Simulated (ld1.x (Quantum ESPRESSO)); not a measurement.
**Fe PAW: all-electron and pseudo phase curves**

Fe (Z = 26), PAW, made with ld1.x (Quantum ESPRESSO) 7.5 (PBE, scalar-relativistic). Core [Ne], reference 3s2 3p6 3d6 4s0 4p0 (charge +2). Waves: 3s (bound): rcut 1.40, rcutus 1.45 bohr; 4s (bound, empty): rcut 1.40, rcutus 1.45 bohr; 3p (bound): rcut 1.15, rcutus 1.25 bohr; 4p (bound, empty): rcut 1.15, rcutus 1.25 bohr; 3d (bound): rcut 1.00, rcutus 1.15 bohr; 3d channel at 0.9 Ry: rcut 1.00, rcutus 1.15 bohr. Local part: all-electron potential smoothed inside 1.30 bohr (lloc = -2). Core correction: a·sin(br)/r model core, default radius (ld1.x builds one for every PAW set, though the input has nlcc=.false.). Augmentation charge: BESSEL, radius 0.90 bohr.

The phase is arctan(r·u′/u) with u = r·R(r), unwrapped; energies in Ry, scanned from -10 to 5 Ry. A pole is an energy at which the radial function vanishes at the test radius. The pseudo phase is shifted by a multiple of π to meet the all-electron one at the reference energy, and phase errors are pseudo minus all-electron; the curves can meet again beyond the range given. Levels narrower than the energy grid can be missing from the lists of poles.

```json
{"channel": "s", "radius (bohr)": "1.60", "reference energy (Ry)": "-1.48", "poles, all-electron": "-7.86", "poles, pseudo": "-7.86", "unbroken range about the reference energy with phases within 0.05 rad": "the whole range", "phase error 1 Ry above the reference energy (rad)": "-0.001"}
{"channel": "p", "radius (bohr)": "1.60", "reference energy (Ry)": "-1.05", "poles, all-electron": "-5.19", "poles, pseudo": "-5.19", "unbroken range about the reference energy with phases within 0.05 rad": "the whole range", "phase error 1 Ry above the reference energy (rad)": "-0.000"}
{"channel": "d", "radius (bohr)": "1.60", "reference energy (Ry)": "-1.89", "poles, all-electron": "-0.88", "poles, pseudo": "-0.88", "unbroken range about the reference energy with phases within 0.05 rad": "the whole range", "phase error 1 Ry above the reference energy (rad)": "+0.000"}
```

Phases in the d channel:

```json
{"E (Ry)": "-10.00", "all-electron": "1.358", "pseudo": "1.358"}
{"E (Ry)": "-9.52", "all-electron": "1.352", "pseudo": "1.352"}
{"E (Ry)": "-9.04", "all-electron": "1.345", "pseudo": "1.345"}
{"E (Ry)": "-8.56", "all-electron": "1.337", "pseudo": "1.337"}
{"E (Ry)": "-8.08", "all-electron": "1.328", "pseudo": "1.328"}
{"E (Ry)": "-7.60", "all-electron": "1.318", "pseudo": "1.318"}
{"E (Ry)": "-7.12", "all-electron": "1.307", "pseudo": "1.307"}
{"E (Ry)": "-6.64", "all-electron": "1.293", "pseudo": "1.293"}
{"E (Ry)": "-6.16", "all-electron": "1.278", "pseudo": "1.278"}
{"E (Ry)": "-5.68", "all-electron": "1.258", "pseudo": "1.258"}
{"E (Ry)": "-5.20", "all-electron": "1.234", "pseudo": "1.234"}
{"E (Ry)": "-4.72", "all-electron": "1.203", "pseudo": "1.203"}
{"E (Ry)": "-4.24", "all-electron": "1.160", "pseudo": "1.160"}
{"E (Ry)": "-3.76", "all-electron": "1.094", "pseudo": "1.094"}
{"E (Ry)": "-3.28", "all-electron": "0.981", "pseudo": "0.981"}
{"E (Ry)": "-2.80", "all-electron": "0.734", "pseudo": "0.734"}
{"E (Ry)": "-2.32", "all-electron": "0.019", "pseudo": "0.019"}
{"E (Ry)": "-1.84", "all-electron": "-1.008", "pseudo": "-1.008"}
{"E (Ry)": "-1.36", "all-electron": "-1.407", "pseudo": "-1.407"}
{"E (Ry)": "-0.88", "all-electron": "-1.571", "pseudo": "-1.571"}
{"E (Ry)": "-0.40", "all-electron": "-1.665", "pseudo": "-1.665"}
{"E (Ry)": "0.08", "all-electron": "-1.731", "pseudo": "-1.731"}
{"E (Ry)": "0.56", "all-electron": "-1.788", "pseudo": "-1.788"}
{"E (Ry)": "1.04", "all-electron": "-1.842", "pseudo": "-1.842"}
{"E (Ry)": "1.52", "all-electron": "-1.899", "pseudo": "-1.899"}
{"E (Ry)": "2.00", "all-electron": "-1.966", "pseudo": "-1.966"}
{"E (Ry)": "2.48", "all-electron": "-2.051", "pseudo": "-2.051"}
{"E (Ry)": "2.96", "all-electron": "-2.165", "pseudo": "-2.165"}
{"E (Ry)": "3.44", "all-electron": "-2.332", "pseudo": "-2.332"}
{"E (Ry)": "3.92", "all-electron": "-2.588", "pseudo": "-2.587"}
{"E (Ry)": "4.40", "all-electron": "-2.968", "pseudo": "-2.965"}
{"E (Ry)": "4.88", "all-electron": "-3.423", "pseudo": "-3.419"}
```

The calculation behind this needed 1.8 s of wall time on one thread (processor not recorded).
